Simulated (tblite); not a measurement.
C₆H₉F.
Z-matrix (Å and degrees, GFN2-xTB geometry), rows numbered from 1:
```
F 
C   1  1.3599
C   2  1.3206  1  120.00
C   3  1.4969  2  121.90  1   179.75
C   4  1.5274  3  111.52  2   -15.03
C   5  1.5259  4  110.26  3    46.42
C   2  1.4929  1  113.94  3   179.86
H   3  1.0793  2  120.29  1    -1.22
H   4  1.0951  3  108.71  2   106.33
H   4  1.0925  3  109.45  2  -137.19
H   5  1.0918  4  109.45  3   -73.58
H   5  1.0911  4  109.77  3   168.06
H   6  1.0919  5  109.23  4    55.74
H   6  1.0912  5  110.44  4   174.49
H   7  1.0952  2  109.16  1   -75.28
H   7  1.0929  2  109.19  1    41.70
```

Calculated harmonic vibrations of the isolated species, GFN2-xTB (tblite), most abundant isotopes, no scaling. Errors from tens to a few hundred cm⁻¹ against measured bands are possible. One conformer, not necessarily the lowest.

Harmonic wavenumbers (cm⁻¹): 119.9, 239.3, 305.9, 359.8, 404.2, 434.3, 488.0, 615.4, 805.8, 819.2, 842.8, 915.2, 940.0, 970.3, 983.0, 1071.8, 1094.1, 1118.8, 1130.6, 1145.5, 1174.9, 1219.8, 1240.2, 1274.8, 1334.3, 1340.0, 1345.7, 1351.8, 1463.4, 1474.1, 1485.3, 1494.5, 1757.3, 2930.9, 2935.7, 2973.2, 2974.6, 2976.8, 2983.1, 2991.9, 2995.3, 3095.1.

A = 4618, B = 2310, C = 1645 MHz; mass 100.069 u (most abundant isotopes); point group C1, symmetry number 1.

Task: What is the zero-point energy?

Result: Half the sum of the wavenumbers: 29808 cm⁻¹ = 85.23 kcal/mol.

Task: Give the ideal-gas entropy at 350 K and 1 bar in the rigid-rotor, harmonic-oscillator model (classical rotation).

Result: Translation 40.54, rotation 27.78, vibration 15.29: S = 83.6 cal/(mol K).

Task: And Cp and H(350 K) − H(0)?

Result: Cp = 31.17 cal/(mol K), of which vibrations give 23.22 (their classical limit is 42 R = 83.5); H(350 K) − H(0) = 6.10 kcal/mol without the zero-point energy, 3.32 from vibrations.

Task: What must be added to the electronic energy to get the Gibbs energy at 350 K and 1 bar?

Result: ZPE + [H(350 K) − H(0)] − T·S = 85.23 + 6.10 − 29.27 = 62.06 kcal/mol.

Task: Which modes carry the vibrational entropy at 350 K?

Result: 119.9 cm⁻¹: 3.41; 239.3 cm⁻¹: 2.10; 305.9 cm⁻¹: 1.66; 359.8 cm⁻¹: 1.38; 404.2 cm⁻¹: 1.19; 434.3 cm⁻¹: 1.08 cal/(mol K); the other 36 give 4.46 together.

Task: How do the functions run with temperature in this model?

Result: 
```json
{"T (K)": "150", "S (cal/(mol K))": "65.4", "Cp (cal/(mol K))": "14.9", "H − H(0) (kcal/mol)": "1.58", "G − H(0) (kcal/mol)": "-8.23", "ln q(vib)": "0.62"}
{"T (K)": "250", "S (cal/(mol K))": "74.7", "Cp (cal/(mol K))": "22.4", "H − H(0) (kcal/mol)": "3.43", "G − H(0) (kcal/mol)": "-15.25", "ln q(vib)": "1.65"}
{"T (K)": "298.15", "S (cal/(mol K))": "79.0", "Cp (cal/(mol K))": "26.6", "H − H(0) (kcal/mol)": "4.61", "G − H(0) (kcal/mol)": "-18.95", "ln q(vib)": "2.23"}
{"T (K)": "400", "S (cal/(mol K))": "88.1", "Cp (cal/(mol K))": "35.5", "H − H(0) (kcal/mol)": "7.77", "G − H(0) (kcal/mol)": "-27.45", "ln q(vib)": "3.62"}
{"T (K)": "600", "S (cal/(mol K))": "105.4", "Cp (cal/(mol K))": "49.9", "H − H(0) (kcal/mol)": "16.40", "G − H(0) (kcal/mol)": "-46.81", "ln q(vib)": "6.72"}
{"T (K)": "900", "S (cal/(mol K))": "128.4", "Cp (cal/(mol K))": "63.7", "H − H(0) (kcal/mol)": "33.62", "G − H(0) (kcal/mol)": "-81.98", "ln q(vib)": "11.67"}
```

q(vib) and H(0) count from the zero-point level.

Task: Blend soft modes into free rotors: weight 1/[1 + (100 cm⁻¹/ν̃)⁴] for the oscillator and the rest for a rotor with moment μB/(μ + B), μ = h/(8π²ν), B = 10⁻⁴⁴ kg m². What vibrational entropy results?

Result: 15.11 cal/(mol K) in place of 15.29, which changes −T·S at 350 K by +0.06 kcal/mol.

Hindered rotation and anharmonicity are outside this model. Other conformers, if any are populated, would add a mixing term that is left out. The structure is chiral; the term R ln 2 for an equal mix with its mirror image is left out.

Hardware: one thread of an Arm Neoverse N1, no GPU, shared host. This covers the Hessian and the dipole derivatives.
